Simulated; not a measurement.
Reaction (ligand exchange at the Si–O bond): `NC([SiH3])[SiH2]O` + NH₃ → `N[SiH2]C(N)[SiH3]` + H₂O

Computed with an electronic-structure code on PBE0-D4/def2-TZVP structures; ΔE is electronic, products minus reactants. CCSD(T)/CBS adds triple-zeta CCSD(T) − MP2 to the extrapolated MP2 energy (def2 sets, frozen cores). This one scheme is used for every species. Functionals use def2-TZVPP. Each species was taken in one conformer, which may not be the lowest.

`NC([SiH3])[SiH2]O`:

Z-matrix (Å, degrees):
```
C
Si 1 1.881
Si 1 1.873 2 113.8
N 1 1.474 2 109.4 3 -127.4
H 1 1.099 2 104.7 3 116.7
H 2 1.489 1 109.0 3 73.2
H 2 1.485 1 111.2 3 -167.0
H 2 1.489 1 110.0 3 -45.7
O 3 1.654 1 104.8 2 -173.8
H 3 1.491 1 112.3 2 65.5
H 3 1.493 1 110.4 2 -55.6
H 4 1.014 1 110.2 2 175.5
H 4 1.014 1 110.6 2 57.9
H 9 0.957 3 118.2 1 166.4
```

NH₃:

Cartesian coordinates in Å:
```
N 0.070 0.142 -0.233
H 0.188 -0.857 -0.350
H 0.638 0.417 0.559
H -0.896 0.299 0.024
```

`N[SiH2]C(N)[SiH3]`:

Cartesian coordinates in Å:
```
N 1.225 -0.915 -2.184
Si 0.958 0.226 -0.931
C -0.545 -0.106 0.158
N -0.294 -1.388 0.848
Si -1.001 1.298 1.330
H 1.281 -1.893 -1.947
H 0.772 -0.787 -3.074
H 0.824 1.562 -1.572
H 2.128 0.211 -0.008
H -1.377 -0.250 -0.543
H 0.491 -1.298 1.484
H -1.091 -1.668 1.409
H -2.133 0.863 2.197
H 0.157 1.600 2.217
H -1.395 2.544 0.616
```

H₂O:

```xyz
3

O     0.239   -0.251    0.176
H    -0.507    0.212    0.562
H     0.268    0.039   -0.738
```

```tsv
level	ΔE (kJ/mol)	difference from CCSD(T)/CBS
ωB97M-V	44.1	2.5
PBE	42.5	0.9
r2SCAN	46.4	4.8
PBE0	42.4	0.8
HF/def2-TZVPP	50.8	9.2
SCS-MP2/def2-TZVPP	45.2	3.6
CCSD(T)/def2-TZVPP	43.8	2.2
MP2/def2-QZVPP	41.7	0.1
SCS-MP2/def2-QZVPP	43.8	2.2
HF/CBS(def2)	50.6	9.0
CCSD(T)/CBS	41.6	0
```

Largest T1 diagnostic among the species: 0.011.

In def2-TZVPP, CCSD(T) changes the Hartree–Fock value by −7.1 kJ/mol (the triples alone add −0.8 kJ/mol) and MP2 changes it by −7.8 kJ/mol.

CCSD(T)/CBS has its own doubt, a few kJ/mol and more with outer-core shells, so smaller differences from it don't rank the levels.

Wall times of runs on species here (3 to 15 atoms): B97M-V/def2-TZVPP single point (2 runs), 0.55 to 1.2 s each on 2 threads; PBE0-D4/def2-TZVP vibrational analysis (2 runs), 0.8 to 7.5 s each on 2 threads; CCSD(T)/def2-TZVPP single point (4 runs), 0.3 s to 18 min each on 2 to 4 threads, plus one NVIDIA H100 GPU for one of the runs; MP2/def2-QZVPP single point (2 runs), 15 to 43 s each on 2 to 4 threads, plus one NVIDIA H100 GPU for one of the runs. They ran on AMD EPYC 7R13 or Arm Neoverse V2 (where recorded). Some hosts and some GPUs were shared with other jobs. The program was a development build.
